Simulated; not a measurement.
Values are calculated unless marked as measured or tabulated.
Question: Ionisation of U, [Rn] 5f3 6d1 7s2, to U+, [Rn] 5f3 7s2, under several functionals. Dirac Kohn-Sham, spin-unpolarised, spherical densities, point nucleus; open shells fill j = l - 1/2 first; a radial shooting solver on a logarithmic mesh with Libxc functionals. Known Delta-SCF values: LDA (Slater exchange, VWN5 correlation) 5.845 eV; exchange-only B88 4.853 eV; PBE 5.659 eV. What does PBEsol give, and what is its highest occupied eigenvalue?

Answer: 5.697 eV by Delta-SCF; the 6d3/2 eigenvalue is -2.543 eV. NIST: 6.194 eV (measured).

Beside tabulated values, note that spin-unpolarised runs miss the spin-polarisation part of the exchange energy of open shells.

Time and hardware: 12 timed runs behind this took 0.2 to 0.22 s of wall time each (median 0.21 s), on one thread (processor not recorded).
